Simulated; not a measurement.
The gradient vanishes at this geometry of [C3H9O2Si]+.

```xyz
15

C     -1.9522    -0.8837    -0.1799
O     -0.8025    -0.8224     0.6389
Si     0.2834     0.4503     0.9024
C     -0.3538     2.1144     0.4368
O      1.2821    -0.1095    -0.3494
C      2.2361    -1.1488    -0.3286
H     -2.2368     0.0880    -0.5830
H     -1.7874    -1.6275    -0.9660
H     -2.7545    -1.2817     0.4612
H     -0.6319     2.1324    -0.6214
H     -1.2198     2.3784     1.0493
H      0.4169     2.8699     0.6067
H      3.2040    -0.6757    -0.5660
H      2.0156    -1.8428    -1.1432
H      2.3008    -1.6409     0.6424
```
Charge +1, spin multiplicity 3.

Problem. Minimum or saddle, according to r2SCAN/def2-TZVP, unrestricted as run?

Solution. Minimum. Modes (cm⁻¹): 71, 95, 98, 117, 136, 157 (the lowest ones). At this level the state lies 3.30 eV above the end found at multiplicity 1. At this point <S²> = 2.01.
